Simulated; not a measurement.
U, configuration [Rn] 5f1.5 6d2.5 7s2 (fractional occupations, a model configuration). All-electron calculation, Dirac Kohn-Sham, PBEsol, spin-unpolarised, spherical densities, point nucleus; open shells are shared between the two j in proportion to 2j + 1. Program: a radial shooting solver on a logarithmic mesh with Libxc functionals. Some entries of the table are withheld. Estimate them.

orbital      occ.  eigenvalue (Ry)  <r^2> (bohr^2)
1s1/2           2        -8511.478       0.0002614
2s1/2           2        -1589.963        0.003854
2p1/2           2        -1532.849             (1)
2p3/2           4        -1251.513             (2)
3s1/2           2        -401.7206         0.02494
3p1/2           2        -375.8407         0.02241
3p3/2           4        -311.0208         0.02854
3d3/2           4        -270.1729         0.02142
3d5/2           6        -257.0275         0.02305
4s1/2           2        -102.7125          0.1157
4p1/2           2        -91.07383          0.1155
4p3/2           4        -74.16571          0.1431
4d3/2           4              (3)          0.1426
4d5/2           6              (4)          0.1514
4f5/2           6        -28.25490             (5)
4f7/2           8        -27.44512             (6)
5s1/2           2        -23.21496          0.4974
5p1/2           2        -18.69784          0.5408
5p3/2           4        -14.67927          0.6696
5d3/2           4         -8.06966          0.8469
5d5/2           6         -7.46954          0.9015
6s1/2           2         -3.80870           2.346
6p1/2           2         -2.46494           2.916
6p3/2           4         -1.76013           3.794
5f5/2    0.642857         -0.61383           2.225
5f7/2    0.857143         -0.54352           2.348
7s1/2           2         -0.35187           16.58
6d3/2           1         -0.28777             (7)
6d5/2         1.5         -0.23943             (8)

Answer. 
(1) 2p1/2 <r^2> (bohr^2): 0.002657
(2) 2p3/2 <r^2> (bohr^2): 0.003823
(3) 4d3/2 eigenvalue (Ry): -55.66960
(4) 4d5/2 eigenvalue (Ry): -52.56180
(5) 4f5/2 <r^2> (bohr^2): 0.1452
(6) 4f7/2 <r^2> (bohr^2): 0.1496
(7) 6d3/2 <r^2> (bohr^2): 9.337
(8) 6d5/2 <r^2> (bohr^2): 10.54

Run time: the run behind this took 0.3 s of wall time on one thread (processor not recorded).
